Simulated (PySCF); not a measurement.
CH7AlN2, SMILES [NH2][Al]([NH2])[CH3]. Atoms are numbered in the order given.

```xyz
11

Al     0.0230     0.0236     0.0047
C     -1.4564    -1.2511    -0.1395
H     -1.2267    -2.0483    -0.8679
H     -2.3900    -0.7679    -0.4729
H     -1.6659    -1.7481     0.8229
N      0.0036     1.5497    -0.9141
H      0.7291     2.2597    -0.9184
H     -0.7535     1.8364    -1.5267
N      1.4231    -0.3254     1.0497
H      2.2428     0.2606     1.1737
H      1.5177    -1.1627     1.6158
```
Charge 0, spin multiplicity 1.

Coordinates come from a B3LYP-D3(BJ)/def2-SVP optimisation. The structure was generated by enumeration; whether it is a known compound was not checked. One conformer was computed; it need not be the lowest.

Calculation: PBE0/def2-TZVP (PySCF).

ESP charges are fitted to the potential on shells at 1.4 to 2.0 van der Waals radii. Atomic charges (e):

```tsv
atom	Löwdin	IAO	meta-Löwdin	ESP fit
Al1	-0.02	1.12	[?]	1.47
C2	-0.49	-0.82	[?]	-1.06
H3	0.14	0.16	[?]	0.22
H4	0.14	0.15	[?]	0.22
H5	0.14	0.15	[?]	0.22
N6	-0.27	-0.91	-0.77	-1.47
H7	0.16	0.26	0.23	0.49
H8	0.16	0.26	0.23	0.45
N9	-0.27	-0.91	-0.77	-1.47
H10	0.16	0.26	0.23	0.48
H11	0.16	0.26	0.23	0.45
```

### Question
Some entries are withheld; supply them. (The exact figures need the calculation; the answer reports its results.)

### Answer

- Al1, meta-Löwdin: 0.90
- C2, meta-Löwdin: -0.67
- H3, meta-Löwdin: 0.13
- H4, meta-Löwdin: 0.13
- H5, meta-Löwdin: 0.13
